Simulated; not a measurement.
`[SiH3][AlH][Cl]` + `O[SiH](F)[SiH3]` → `F[SiH]([SiH3])O[SiH3]` + `[AlH2][Cl]` at 400 K and 1 bar (cleavage of the Si–Al bond).

Calculated with an electronic-structure code (gas phase, PBE0-D4/def2-TZVP geometries, no zero-point term in ΔE). CCSD(T)/CBS adds triple-zeta CCSD(T) − MP2 to the extrapolated MP2 energy (def2 sets, frozen cores). This one scheme is used for every species. One conformer a species, not always the lowest.

```json
{"species": "`[SiH3][AlH][Cl]`", "CCSD(T)/CBS energy (Eh)": "-993.32756", "H − E (kJ/mol)": "113.6", "S (J/(mol·K))": "366.3"}
{"species": "`O[SiH](F)[SiH3]`", "CCSD(T)/CBS energy (Eh)": "-756.23815", "H − E (kJ/mol)": "165.5", "S (J/(mol·K))": "373.8"}
{"species": "`F[SiH]([SiH3])O[SiH3]`", "CCSD(T)/CBS energy (Eh)": "-1046.55730", "H − E (kJ/mol)": "217.5", "S (J/(mol·K))": "455.1"}
{"species": "`[AlH2][Cl]`", "CCSD(T)/CBS energy (Eh)": "-703.04476", "H − E (kJ/mol)": "55.1", "S (J/(mol·K))": "269.1"}
```

H − E and S are ideal-gas, rigid-rotor, harmonic terms from PBE0-D4/def2-TZVP, for one conformer and one mirror image of each species. 1 Eh = 2625.50 kJ/mol, R = 8.31446 J/(mol·K).

**Question.** By hand: ΔE, ΔH, ΔS and ΔG.

**Answer.** ΔE = (-1046.55730) + (-703.04476) − (-993.32756) − (-756.23815) = -0.03635 Eh = -95.4 kJ/mol. Δ(H − E) = 217.5 + 55.1 − 113.6 − 165.5 = -6.5, so ΔH = -101.9 kJ/mol. ΔS = 455.1 + 269.1 − 366.3 − 373.8 = -15.9 J/(mol·K). ΔG = -101.9 − 400 × (-15.9)/1000 = -95.5 kJ/mol.

**Question.** By hand: the equilibrium constant, and the temperature at which ΔG would vanish if ΔH and ΔS stayed fixed.

**Answer.** log₁₀ K = −ΔG/(RT ln 10) = 12.5. ΔG = 0 at ΔH/ΔS = 6409 K, far beyond where these terms or the molecules hold.

ΔH outweighs TΔS. A doubt of 5 kJ/mol in ΔE shifts log₁₀ K by 0.7 here. Other conformers and mirror images would add mixing entropy, several J/(mol·K) or more a flexible species. Modes under 60 cm⁻¹, often nearly free rotors, make the harmonic entropy too high. These are equilibria of isolated gas molecules and say nothing of rates. Largest T1 diagnostic: 0.013 (customary marks: 0.02 for closed shells, 0.045 for open ones).

Wall-clock times of runs on species here (4 to 12 atoms): PBE0-D4/def2-TZVP relaxation (4 runs), 1.8 s to 7.6 min each; PBE0-D4/def2-TZVP vibrational analysis (4 runs), 2.9 s to 5 min each. They ran on 2 to 4 threads of Arm Neoverse V1 (where recorded). Some hosts were shared, so the times are rough. The program was a development build.
